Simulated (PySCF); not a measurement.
NO, charge -1, singlet, geometry from GFN2-xTB (a state made from the parent by changing its charge) (in this run its highest filled SCF level lies above zero, so its values depend strongly on the basis, on diffuse functions most of all); PySCF with BLYP/def2-TZVP.

Here is a job for PySCF.
```python
from pyscf import gto, scf, dft

mol = gto.Mole()
mol.atom = '''
    N    -0.000000   -0.000000   -0.690493
    O     0.000000    0.000000    0.604181
'''
mol.basis = 'def2-tzvp'
mol.charge = -1
mol.spin = 0
mol.verbose = 4
mol.build()

mf = dft.RKS(mol)
mf.xc = 'blyp'
mf.init_guess = '1e'
mf = mf.newton()
mf.kernel()
mf.analyze()
```

The log (banner, timings and long lists left out):

```
PySCF version 2.14.0

[INPUT] verbose = 4
[INPUT] num. atoms = 2
[INPUT] num. electrons = 16
[INPUT] charge = -1
[INPUT] spin (= nelec alpha-beta = 2S) = 0
[INPUT] symmetry False subgroup None
[INPUT] Mole.unit = angstrom
[INPUT] Symbol           X                Y                Z      unit          X                Y                Z       unit  Magmom
[INPUT]  1 N      0.000000000000   0.000000000000  -0.690493000000 AA    0.000000000000   0.000000000000  -1.304842660929 Bohr   0.0
[INPUT]  2 O      0.000000000000   0.000000000000   0.604181000000 AA    0.000000000000   0.000000000000   1.141736619666 Bohr   0.0

nuclear repulsion = 22.8891008945263
number of shells = 22
number of NR pGTOs = 92
number of NR cGTOs = 62
basis = def2-tzvp
ecp = {}

******** <class 'pyscf.soscf.newton_ah.SecondOrderRKS'> ********
method = SecondOrderRKS
initial guess = 1e
damping factor = 0
level_shift factor = 0
DIIS = <class 'pyscf.scf.diis.CDIIS'>
diis_start_cycle = 1
diis_space = 8
diis_damp = 0
SCF conv_tol = 1e-09
SCF conv_tol_grad = None
SCF max_cycles = 50
direct_scf = True
direct_scf_tol = 1e-13
XC library pyscf.dft.libxc version 7.1.2
    S. Lehtola, C. Steigemann, M. J. T. Oliveira, and M. A. L. Marques,  SoftwareX 7, 1–5 (2018)
XC functionals = blyp
    A. D. Becke,  Phys. Rev. A 38, 3098 (1988)
    C. Lee, W. Yang, and R. G. Parr,  Phys. Rev. B 37, 785 (1988)
    B. Miehlich, A. Savin, H. Stoll, and H. Preuss,  Chem. Phys. Lett. 157, 200 (1989)
radial grids:
    Treutler-Ahlrichs [JCP 102, 346 (1995); DOI:10.1063/1.469408] (M4) radial grids

becke partition: Becke, JCP 88, 2547 (1988); DOI:10.1063/1.454033
pruning grids: <function nwchem_prune>
grids dens level: 3
symmetrized grids: False
atomic radii adjust function: <function treutler_atomic_radii_adjust>
small_rho_cutoff = 0
******** <class 'pyscf.dft.rks.RKS'> Newton solver flags ********
SCF tol = 1e-09
conv_tol_grad = None
max. SCF cycles = 50
direct_scf = True
direct_scf_tol = 1e-13
max_cycle_inner = 12
max_stepsize = 0.05
ah_start_tol = 1e+09
ah_level_shift = 0
ah_conv_tol = 1e-12
ah_lindep = 1e-14
ah_start_cycle = 1
ah_max_cycle = 40
ah_grad_trust_region = 2.5
kf_interval = 4
kf_trust_region = 5
canonicalization = True
Set conv_tol_grad to 3.16228e-05
Initial guess from hcore.

WARN: HOMO -9.25835627509813 == LUMO -9.25835627509812

tot grids = 27984
  HOMO = 0.765071935005315  LUMO = 0.817511402832537  gap/eV = 1.42695
Initial guess E= -111.706509038157  |g|= 5.00014
macro= 0  E= -117.093044583589  delta_E= -5.38654  |g|= 6.5692  3 KF 15 JK
macro= 1  E= -126.171804722942  delta_E= -9.07876  |g|= 3.70941  3 KF 15 JK
macro= 2  E= -128.329286422119  delta_E= -2.15748  |g|= 2.0406  3 KF 15 JK
macro= 3  E= -129.764244079013  delta_E= -1.43496  |g|= 0.725394  3 KF 15 JK
macro= 4  E= -129.885451504624  delta_E= -0.121207  |g|= 0.00859737  5 KF 18 JK
macro= 5  E= -129.885455811356  delta_E= -4.30673e-06  |g|= 3.46153e-05  3 KF 13 JK
macro= 6  E= -129.885455811356  delta_E= 0  |g|= 7.8148e-06  1 KF 2 JK
Canonicalize SCF orbitals
macro X = 7  E=-129.885455811356  |g|= 7.8148e-06  total 22 KF 101 JK

WARN: HOMO 0.19802218200303617 > LUMO 0.17348742774572384 was found in the canonicalized orbitals.

converged SCF energy = -129.885455811356
**** SCF Summaries ****
Total Energy =                        -129.885455811355740
Nuclear Repulsion Energy =              22.889100894526344
One-electron Energy =                 -228.135592461398574
Two-electron Energy =                   75.361035755516497
Two-electron Coulomb Energy =           90.947318518705856
DFT Exchange-Correlation Energy =      -15.586282763189352
HOMO-LUMO gap [eV] =                     1.426950601729920
**** MO energy ****
MO #1   energy= -18.507139269762   occ= 2
MO #2   energy= -13.7341849655064  occ= 2
MO #3   energy= -0.664208115124757 occ= 2
MO #4   energy= -0.255275762785247 occ= 2
MO #5   energy= -0.0573125758017109 occ= 2
MO #6   energy= -0.0477256367203639 occ= 2
MO #7   energy= -0.0301113031205122 occ= 2
MO #8   energy= 0.198022182003036  occ= 2
MO #9   energy= 0.173487427745724  occ= 0
MO #10  energy= 0.412859372709019  occ= 0
MO #11  energy= 0.482489867592874  occ= 0
MO #12  energy= 0.566187350841768  occ= 0
MO #13  energy= 0.58164856632053   occ= 0
MO #14  energy= 0.624311818904142  occ= 0
MO #15  energy= 0.662133049909112  occ= 0
MO #16  energy= 0.695976052411024  occ= 0
 ** Mulliken pop on meta-lowdin orthogonal AOs  **
 ** Mulliken pop  **
 ** Mulliken atomic charges  **
charge of    0N =     -0.53423
charge of    1O =     -0.46577

WARN: System has nonzero charge -1; the dipole moment is origin-dependent.
Location of origin: [0. 0. 0.]

Dipole moment(X, Y, Z, Debye): -0.00000, -0.00000,  1.08015
```
